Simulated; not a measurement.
```yaml
crystal:
  periodic: [false, false, false]
  atoms:
    - {symbol: Nb, position_ang: [-0.043870, 0.372807, 0.158233]}
    - {symbol: O, position_ang: [0.432848, 0.876174, 1.940434]}
    - {symbol: C, position_ang: [0.671604, 0.762599, 3.312690]}
    - {symbol: C, position_ang: [-0.120158, -0.381313, 3.940675]}
    - {symbol: H, position_ang: [1.764934, 0.624876, 3.494381]}
    - {symbol: H, position_ang: [0.394479, 1.728364, 3.797243]}
    - {symbol: H, position_ang: [0.058852, -0.428056, 5.034338]}
    - {symbol: H, position_ang: [-1.205587, -0.244620, 3.765329]}
    - {symbol: H, position_ang: [0.175639, -1.355587, 3.499420]}
    - {symbol: O, position_ang: [-0.435961, -0.379630, -1.584536]}
    - {symbol: C, position_ang: [-0.036697, -1.408590, -2.448479]}
    - {symbol: C, position_ang: [0.516527, -0.860094, -3.759629]}
    - {symbol: H, position_ang: [0.740774, -2.018654, -1.928481]}
    - {symbol: H, position_ang: [-0.905840, -2.078265, -2.653111]}
    - {symbol: H, position_ang: [0.823966, -1.687631, -4.431641]}
    - {symbol: H, position_ang: [-0.243788, -0.249715, -4.288089]}
    - {symbol: H, position_ang: [1.402408, -0.220388, -3.570621]}
    - {symbol: O, position_ang: [1.340436, -0.990593, 0.170232]}
    - {symbol: C, position_ang: [2.444692, -1.267808, 1.004035]}
    - {symbol: C, position_ang: [3.535862, -0.208514, 0.894524]}
    - {symbol: H, position_ang: [2.114156, -1.366459, 2.065146]}
    - {symbol: H, position_ang: [2.850609, -2.262655, 0.707746]}
    - {symbol: H, position_ang: [4.408961, -0.474321, 1.525589]}
    - {symbol: H, position_ang: [3.882815, -0.112874, -0.154494]}
    - {symbol: H, position_ang: [3.156485, 0.780377, 1.223998]}
    - {symbol: O, position_ang: [0.324533, 2.086406, -0.598974]}
    - {symbol: C, position_ang: [0.046075, 2.726447, -1.828586]}
    - {symbol: C, position_ang: [-1.291001, 3.455560, -1.790997]}
    - {symbol: H, position_ang: [0.872544, 3.444272, -2.034261]}
    - {symbol: H, position_ang: [0.047591, 1.967490, -2.645658]}
    - {symbol: H, position_ang: [-1.478340, 3.977739, -2.751749]}
    - {symbol: H, position_ang: [-2.122715, 2.741917, -1.618039]}
    - {symbol: H, position_ang: [-1.307378, 4.207862, -0.976794]}
    - {symbol: O, position_ang: [-1.855192, -0.009425, 0.672587]}
    - {symbol: C, position_ang: [-2.903737, -0.757061, 0.091642]}
    - {symbol: C, position_ang: [-2.847685, -2.220570, 0.512835]}
    - {symbol: H, position_ang: [-3.867661, -0.299593, 0.412199]}
    - {symbol: H, position_ang: [-2.845467, -0.675269, -1.019443]}
    - {symbol: H, position_ang: [-3.695658, -2.788227, 0.077279]}
    - {symbol: H, position_ang: [-1.903959, -2.690534, 0.166393]}
    - {symbol: H, position_ang: [-2.896088, -2.316456, 1.616645]}
basis:
  gaussian: {orbitals: def2-SVP, final_grid: {core_spheres: 1, valence_spheres: 1, degree: 1}}
hamiltonian: {xc: {name: wB97M-V}}
```

```sh
$ dft run in.yaml --threads 2 --pin off --events-out ev --progress --plain --max-ram 32768MiB --backend cuda --devices 0, --max-vram 18GiB
```

It prints (some lines left out):

```
Functional definition: wB97M-V
4062 factors; their error is unknown
998 factors; integrals over basis functions are off by at most 6.8e-6 eV
mean field evaluation 1: about -22522.5392 eV, gradient 9.6e1 eV
mean field evaluation 2: about -22504.4302 eV, gradient 1.5e2 eV
mean field evaluation 4: about -22542.1626 eV, gradient 4.2e0 eV
mean field evaluation 8: about -22484.7784 eV, gradient 6.0e1 eV
mean field evaluation 16: about -22508.1892 eV, gradient 1.8e0 eV
mean field evaluation 32: about -22507.7544 eV, gradient 1.4e1 eV
mean field -22508.77804905 eV, -827.1823363050 hartree, gradient 1.8e-5 eV, S^2 0.000000; 2 other end points of the search recorded, 0 dependent functions left out
reference -22508.77826995 eV, -827.1823444228 hartree; 69, 69 occupied and 297, 297 virtual orbitals, 4062 factors
Total energy: -22508.77826995 eV, -827.1823444228 hartree
```

In this input the integration grid is far too coarse. Self-consistency was reached. The result belongs to that input, not to the species as meant.

In the def2 sets Nb takes a core potential; there is no spin–orbit coupling.

Time and hardware: the run behind this (41 atoms in its input) needed 33 s on one NVIDIA H100 GPU, with 2 threads of AMD EPYC 7R13. The host and GPU were shared with other jobs. The program was a development build.
